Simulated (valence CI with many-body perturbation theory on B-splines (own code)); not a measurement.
# Rf21+: calculated level list

Computed by valence CI with perturbative core correlation (CI+MBPT): five valence electrons over a frozen Dirac-Fock core [Xe] 4f14 5d10, radial functions for each j: 7 s, 7 p, 7 d, 7 f, 4 g, 2 h, with the one-electron correlation potential Σ1 (screened to all orders), the two-electron term Σ2, the three-electron term Σ3, Breit, model QED; selected single and double excitations, second order for the rest, scaled by the run's own slope (own B-spline code, finite nucleus).

No measured spectrum was set against this ion. As an estimate, terms of the open shell hold to a few per cent of their energy, and close levels can change places. Among the levels kept, up to 1100 cm⁻¹ of a level comes from second order outside the variational space, and about a tenth of that is noise between levels of different J, which matters for small intervals. The start configuration was taken from a lighter ion of the sequence.

Levels 91 to 135 of 206, with energies above the lowest level, (5f5/2^3 6s^2) J=9/2. "Leading %" is the weight of the configuration and term that name the level; weights of strongly mixed levels are sums over their largest components and can fall short. In the jj column 3d3/2^4 stands for four electrons in 3d with j = 3/2.

```tsv
No.	Configuration	Term	J	E (eV)	Leading %	Leading jj	Second component	g
91	5f2 6s2 6p	2F°	7/2	26.344	35	5f5/2 5f7/2 6s^2 6p1/2 (97 %)	20 % 5f2 6s2 6p 4D°	1.103
92	5f4 6s	6G	13/2	26.394	43	5f5/2^2 5f7/2^2 6s (49 %)	30 % 5f4 6s 4H	1.234
93	5f4 6s	4G	7/2	26.502	26	5f5/2^2 5f7/2^2 6s (74 %)	25 % 5f4 6s 2G	1.058
94	5f4 6s	2D	3/2	26.588	24	5f5/2^2 5f7/2^2 6s (75 %)	22 % 5f4 6s 6F	1.039
95	5f4 6s	2D	5/2	26.627	31	5f5/2^2 5f7/2^2 6s (70 %)	20 % 5f4 6s 4G	1.067
96	5f4 6s	4P	1/2	26.790	58	5f5/2^2 5f7/2^2 6s (87 %)	15 % 5f4 6s 4D	1.798
97	5f4 6s	4I	11/2	26.814	38	5f5/2^2 5f7/2^2 6s (74 %)	14 % 5f4 6s 6F	1.101
98	5f4 6s	4I	13/2	26.822	42	5f5/2^2 5f7/2^2 6s (82 %)	24 % 5f4 6s 4L	1.027
99	5f4 6s	4F	9/2	26.987	31	5f5/2^2 5f7/2^2 6s (72 %)	17 % 5f4 6s 4H	1.142
100	5f2 6s2 6p	2I°	13/2	26.995	36	5f5/2 5f7/2 6s^2 6p1/2 (84 %)	33 % 5f2 6s2 6p 2K°	1.054
101	5f2 6s2 6p	2D°	3/2	27.078	28	5f5/2 5f7/2 6s^2 6p1/2 (91 %)	25 % 5f2 6s2 6p 4D°	1.208
102	5f4 6s	6D	5/2	27.289	25	5f5/2^2 5f7/2^2 6s (64 %)	17 % 5f4 6s 6S	1.463
103	5f4 6s	4M	15/2	27.303	32	5f5/2^2 5f7/2^2 6s (95 %)	24 % 5f4 6s 4I	1.020
104	5f4 6s	4M	19/2	27.449	61	5f5/2^2 5f7/2^2 6s (96 %)	32 % 5f4 6s 4L	1.093
105	5f4 6s	4G	7/2	27.545	35	5f5/2^2 5f7/2^2 6s (74 %)	27 % 5f4 6s 4H	0.945
106	5f2 6s2 6p	4G°	11/2	27.553	41	5f5/2 5f7/2 6s^2 6p1/2 (67 %)	34 % 5f2 6s2 6p 2H°	1.147
107	5f4 6s	4F	3/2	27.564	45	5f5/2^2 5f7/2^2 6s (86 %)	24 % 5f4 6s 6G	0.521
108	5f4 6s	4F	5/2	27.611	49	5f5/2^2 5f7/2^2 6s (86 %)	18 % 5f4 6s 4G	0.964
109	5f4 6s	4H	11/2	27.612	48	5f5/2^2 5f7/2^2 6s (61 %)	13 % 5f4 6s 4I	1.089
110	5f4 6s	4L	17/2	27.755	53	5f5/2^2 5f7/2^2 6s (92 %)	33 % 5f4 6s 2L	1.065
111	5f4 6s	4H	7/2	27.774	23	5f5/2^3 5f7/2 6s (56 %)	17 % 5f4 6s 4G	1.060
112	5f2 6s2 6p	4P°	1/2	27.785	46	5f5/2 5f7/2 6s^2 6p1/2 (99 %)	29 % 5f2 6s2 6p 4D°	1.720
113	5f4 6s	2P	1/2	27.819	39	5f5/2^3 5f7/2 6s (64 %)	37 % 5f4 6s 4D	0.894
114	5f4 6s	4I	13/2	27.995	50	5f5/2^2 5f7/2^2 6s (89 %)	28 % 5f4 6s 4H	1.111
115	5f4 6s	4K	11/2	28.023	31	5f5/2^3 5f7/2 6s (57 %)	16 % 5f4 6s 2I	0.977
116	5f4 6s	4F	9/2	28.031	25	5f5/2^2 5f7/2^2 6s (84 %)	15 % 5f4 6s 2G	1.107
117	5f2 6s2 6p	2F°	5/2	28.138	29	5f5/2 5f7/2 6s^2 6p1/2 (92 %)	17 % 5f2 6s2 6p 4D°	1.091
118	5f4 6s	2L	15/2	28.170	36	5f5/2^2 5f7/2^2 6s (77 %)	32 % 5f4 6s 4L	1.011
119	5f4 6s	4P	3/2	28.220	30	5f5/2^2 5f7/2^2 6s (88 %)	29 % 5f4 6s 4F	1.062
120	5f4 6s	4F	3/2	28.308	38	5f5/2^2 5f7/2^2 6s (83 %)	29 % 5f4 6s 4S	1.153
121	5f4 6s	4F	9/2	28.319	22	5f5/2^2 5f7/2^2 6s (52 %)	19 % 5f4 6s 4I	1.054
122	5f4 6s	4F	5/2	28.558	30	5f5/2^2 5f7/2^2 6s (48 %)	16 % 5f4 6s 4G	1.022
123	5f4 6s	4M	17/2	28.559	44	5f5/2^2 5f7/2^2 6s (74 %)	21 % 5f4 6s 2L	1.028
124	5f4 6s	4F	7/2	28.565	42	5f5/2^2 5f7/2^2 6s (75 %)	25 % 5f4 6s 4D	1.249
125	5f4 6s	4D	1/2	28.688	31	5f5/2^2 5f7/2^2 6s (75 %)	31 % 5f4 6s 2P	0.931
126	5f4 6s	4G	5/2	28.829	35	5f5/2^2 5f7/2^2 6s (88 %)	22 % 5f4 6s 4F	0.937
127	5f4 6s	4D	7/2	28.838	22	5f5/2^2 5f7/2^2 6s (75 %)	21 % 5f4 6s 2F	1.154
128	5f4 6s	4I	15/2	28.919	46	5f5/2^2 5f7/2^2 6s (90 %)	16 % 5f4 6s 2K	1.107
129	5f4 6s	4H	9/2	28.960	31	5f5/2^2 5f7/2^2 6s (91 %)	10 % 5f4 6s 4G	1.081
130	5f4 6s	2I	11/2	29.047	29	5f5/2^2 5f7/2^2 6s (69 %)	22 % 5f4 6s 2H	1.026
131	5f4 6s	4H	13/2	29.068	39	5f5/2^2 5f7/2^2 6s (55 %)	14 % 5f4 6s 4K	1.122
132	5f4 6s	4M	21/2	29.248	71	5f5/2^2 5f7/2^2 6s (81 %)	28 % 5f4 6s 2N	1.114
133	5f4 6s	4H	13/2	29.271	21	5f5/2^2 5f7/2^2 6s (76 %)	21 % 5f4 6s 4K	1.123
134	5f4 6s	4D	3/2	29.342	30	5f5/2^3 5f7/2 6s (55 %)	29 % 5f4 6s 4F	1.000
135	5f4 6s	4G	5/2	29.427	37	5f5/2^2 5f7/2^2 6s (79 %)	26 % 5f4 6s 4F	0.918
```

Where two levels of one J and parity lie close, their mixing, g and order are uncertain.

Cost: the run behind this took 29 min (wall time) on one thread of Intel Xeon at 2.3 GHz. The host was shared, so the time is rough.
